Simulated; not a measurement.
Reactions of ClF₂GeI, SMILES `[F][Ge]([F])([Cl])[I]`.

Isolated molecules relaxed with PBE0-D4/def2-TZVP; ΔE leaves out vibrations. CBS: MP2 limit from def2 TZ/QZ plus the TZ coupled-cluster correction, frozen cores. This one scheme is used for every species, atoms too. No spin–orbit coupling; open shells (•) take unrestricted orbitals. Spin–orbit coupling would lower the free atoms: strongly for I. def2 core potentials past Kr. For Ge, I, Se, Sn, Y outer-core shells are correlated without core-valence functions, so the limit isn't a true one: a few kJ/mol of doubt a bond, and 10 to 20 or more in all where bonds break to atoms. Scalar relativity is left out up to krypton. Each species was taken in one conformer, which may not be the lowest.

```json
{"reaction": "`[F][Ge]([F])([Cl])[I]` + `B[CH2][SnH2][Cl]` → `[F][Ge]([Cl])([Cl])[I]` + `B[CH2][SnH2][F]`", "CCSD(T)/CBS(def2) (kJ/mol)": "27"}
{"reaction": "`[F][Ge]([F])([Cl])[I]` + `C[O][GeH]([Cl])[SeH]` → `[F][GeH]([Cl])[I]` + `C[O][Ge]([F])([Cl])[SeH]`", "CCSD(T)/CBS(def2) (kJ/mol)": "?"}
{"reaction": "`[F][Ge]([F])([Cl])[I]` → `[F][Ge]([F])[Cl]`• + I•", "CCSD(T)/CBS(def2) (kJ/mol)": "?"}
{"reaction": "`[F][Ge]([F])([Cl])[I]` → `ClI` + `[F][Ge][F]`", "CCSD(T)/CBS(def2) (kJ/mol)": "244"}
{"reaction": "`[F][Ge]([F])([Cl])[I]` + `CC(=O)[SeH]` → `[F][Ge]([F])([Cl])[SeH]` + `CC(=O)I`", "CCSD(T)/CBS(def2) (kJ/mol)": "?"}
{"reaction": "`[F][Ge]([F])([Cl])[I]` + `[Cl][Y]` → `[F][Ge]([Cl])([Cl])[I]` + `[F][Y]`", "CCSD(T)/CBS(def2) (kJ/mol)": "-27"}
{"reaction": "`[F][Ge]([F])([Cl])[I]` + `[SiH3]C[SiH2]Cl` → `[F][Ge]([F])([SiH3])[Cl]` + `Cl[SiH2]CI`", "CCSD(T)/CBS(def2) (kJ/mol)": "95"}
{"reaction": "`[F][Ge]([F])([Cl])[I]` + `N#[C][SnH3]` → `N#[C][Ge]([F])([F])[Cl]` + `[SnH3][I]`", "CCSD(T)/CBS(def2) (kJ/mol)": "-7"}
{"reaction": "`[F][Ge]([F])([Cl])[I]` + H–F → `[F][Ge]([F])([F])[I]` + HCl", "CCSD(T)/CBS(def2) (kJ/mol)": "12"}
{"reaction": "`[F][Ge]([F])([Cl])[I]` → `[F][Ge][Cl]` + `FI`", "CCSD(T)/CBS(def2) (kJ/mol)": "331"}
```

(1) Fill in the missing values. (Estimate.)

Largest T1 diagnostic: 0.020, for `[F][Y]`.

Results:

(1) Computed: `[F][Ge]([F])([Cl])[I]` + `C[O][GeH]([Cl])[SeH]` → `[F][GeH]([Cl])[I]` + `C[O][Ge]([F])([Cl])[SeH]`: -8.1 kJ/mol; `[F][Ge]([F])([Cl])[I]` → `[F][Ge]([F])[Cl]`• + I•: +320.3 kJ/mol; `[F][Ge]([F])([Cl])[I]` + `CC(=O)[SeH]` → `[F][Ge]([F])([Cl])[SeH]` + `CC(=O)I`: +12.5 kJ/mol.

Wall-clock times of runs on species here (2 to 11 atoms): PBE0-D4/def2-TZVP relaxation (26 runs), 0.65 s to 2 min each on 2 to 4 threads, plus one NVIDIA H100 GPU for 3 of the runs; PBE0-D4/def2-TZVP vibrational analysis (21 runs), 1.2 s to 3.5 min each on 2 to 4 threads, plus one NVIDIA H100 GPU for one of the runs. They ran on various AMD EPYC, Arm Neoverse and Intel Xeon processors (where recorded). Some hosts and some GPUs were shared with other jobs. The program was a development build.
